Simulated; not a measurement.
```yaml
crystal:
  periodic: [false, false, false]
  atoms:
    - {symbol: C, position_ang: [-1.809337, 1.060336, 0.179316]}
    - {symbol: Ga, position_ang: [0.082412, 0.634794, -0.161765]}
    - {symbol: C, position_ang: [1.621181, 0.829209, 1.050969]}
    - {symbol: P, position_ang: [0.036546, -1.906162, -0.644887]}
    - {symbol: Cl, position_ang: [0.642987, 0.864650, -2.304797]}
    - {symbol: H, position_ang: [-2.155762, 0.626628, 1.120154]}
    - {symbol: H, position_ang: [-1.931530, 2.144381, 0.244588]}
    - {symbol: H, position_ang: [-2.444000, 0.701158, -0.632185]}
    - {symbol: H, position_ang: [2.514757, 0.369509, 0.626062]}
    - {symbol: H, position_ang: [1.422173, 0.382967, 2.027978]}
    - {symbol: H, position_ang: [1.831555, 1.890703, 1.203624]}
    - {symbol: H, position_ang: [-0.258277, -2.992277, 0.211710]}
    - {symbol: H, position_ang: [1.248197, -2.386483, -1.178356]}
    - {symbol: H, position_ang: [-0.814001, -2.248612, -1.713808]}
basis:
  gaussian: {orbitals: def2-TZVP}
magnetization: {spin_polarized: true, initial_magnetization: 2}
hamiltonian: {xc: {name: HF}}
correlation: {method: mp2, frozen_orbitals: {C: 9}}
accuracy: high
```

```sh
$ dft run in.yaml --threads 4 --pin off --events-out ev --progress --plain --max-ram 11315MiB
```

It prints (some lines left out):

```
Functional definition: HF
Error: "frozen_orbitals" has no count for Ga
```

In this input frozen orbitals are typed for one element alone, and the program wants a count for each. The program refused the input.
